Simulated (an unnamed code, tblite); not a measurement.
Isomers of SiSe₂ (singlet), found by a short tight-binding search and relaxed with PBE-D4/def2-TZVP in the unnamed code.

The xTB rows come from tblite. Correlated methods freeze 23 core orbitals; core or outer-core shells of Se are correlated, in sets that lack core-valence functions.

Other spin states were run for one of them alone.

A:

```
atom   x (Å)   y (Å)   z (Å)
 Si1  -0.874  -0.932  -0.150
 Se2  -0.229   0.945   0.983
 Se3   1.104  -0.013  -0.833
```

B:

```
atom    x (Å)    y (Å)    z (Å)
 Si1   0.0000   0.0000   0.0000
 Se2   0.2529   2.0559  -0.1004
 Se3  -0.2529  -2.0559   0.1004
```

Task: Estimate which lies lowest at each level, and how far above it the others are (eV).

Result: 
```tsv
level	A	B
GFN1-xTB	2.06	0.00
GFN2-xTB	1.05	0.00
HF/def2-TZVPP	0.71	0.00
LDA (SPW92)/def2-TZVP	0.52	0.00
PBE-D4/def2-TZVP	0.52	0.00
r2SCAN-D4/def2-TZVP	0.73	0.00
PBE0-D4/def2-TZVP	0.54	0.00
CAM-B3LYP-D4/def2-TZVP	0.61	0.00
MP2/def2-TZVPP	0.76	0.00
CCSD/def2-TZVPP	0.61	0.00
CCSD(T)/def2-TZVPP	0.62	0.00
```
Point groups (tolerance 0.1 Å): A C2v, B D∞h. Lower isomers may exist.

Cost: 16 timed runs behind this (inputs of 3 atoms) needed up to 6 s of wall time each (median 1.3 s), on 1 to 4 threads of Arm Neoverse V1. The hosts were shared with other jobs. The unnamed code was a development build.
